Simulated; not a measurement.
Values are calculated unless marked as measured or tabulated.
Species: Ts. Configuration: [Rn] 5f14 6d10 7s2 7p5 (a chosen configuration; the ground configuration is not known). Level of theory: scalar-relativistic Kohn-Sham, PBEsol, spin-polarised, spherical densities, point nucleus; open shells are filled with parallel spins first (spin-orbit coupling, left out, can overturn this in heavy ions) (a radial shooting solver on a logarithmic mesh with Libxc functionals).

Normalised radial functions P(r) = r R(r), r in bohr:

```
   r/bohr * 7s up, o 7p up, + 7p down (the largest magnitude, 0.888, reaches the edge; | marks zero, & curves that meet)
0.0005919                             & *
 0.000689                             & *
0.0008086                             & *
0.0009489                             & *
 0.001114                             &  *
 0.001307                             &  *
 0.001533                             &  *
 0.001785                             &  *
 0.002095                             &  *
 0.002458                             &  *
 0.002885                             &  *
 0.003386                             &  *
 0.003973                             |& *
 0.004625                             |&*
 0.005428                             |&*
  0.00637                             |&
 0.007475                             |&
 0.008772                             * &
  0.01029                            *| &
  0.01198                           * | &
  0.01406                          *  | &
   0.0165                          *  |  &
  0.01937                         *   |  &
  0.02273                         *   |  &
  0.02646                         *   | &
  0.03105                          *  | &
  0.03644                            *|&
  0.04276                             &*
  0.05018                            &|  *
  0.05888                           & |    *
  0.06855                          &  |    *
  0.08044                          &  |    *
   0.0944                          &  | *
   0.1108                            &|
     0.13                        *    |&
   0.1526                      *      |  &
   0.1776                      *      |    &
   0.2084                          *  |   &
   0.2446                             | &*
    0.287                           & |       *
   0.3368                        &    |         *
   0.3921                      &      |      *
   0.4601                        &    *
     0.54                    *       &|
   0.6337               *             |    &
   0.7436                *            |        &
   0.8727                       *     |         &
    1.016                             |    * &
    1.192                             |&              *
    1.399                      &      |                       *
    1.642               &             |                          *
    1.927           &                 |                        *
    2.261        &                    |                   *
    2.632         &                   |             *
    3.089           &                 |        *
    3.625               &             |    *
    4.254                   &         | *
    4.992                      &      |*
    5.858                         &   *
    6.819                           & *
    8.003                            &*
    9.391                             &
```

7s up: eigenvalue -25.462 eV, 6 radial nodes at r = 0.00876, 0.0401, 0.106, 0.228, 0.458, 0.952 bohr, <r> = 1.85 bohr, 90 % of the charge inside 2.65 bohr. 7p up: eigenvalue -6.419 eV, 5 radial nodes at r = 0.0425, 0.120, 0.266, 0.549, 1.22 bohr, <r> = 2.84 bohr, 90 % of the charge inside 4.21 bohr. 7p down: eigenvalue -5.888 eV, 5 radial nodes at r = 0.0425, 0.120, 0.266, 0.549, 1.22 bohr, <r> = 2.86 bohr, 90 % of the charge inside 4.26 bohr.

Cost: the calculation behind this took 0.45 s on one thread (processor not recorded).
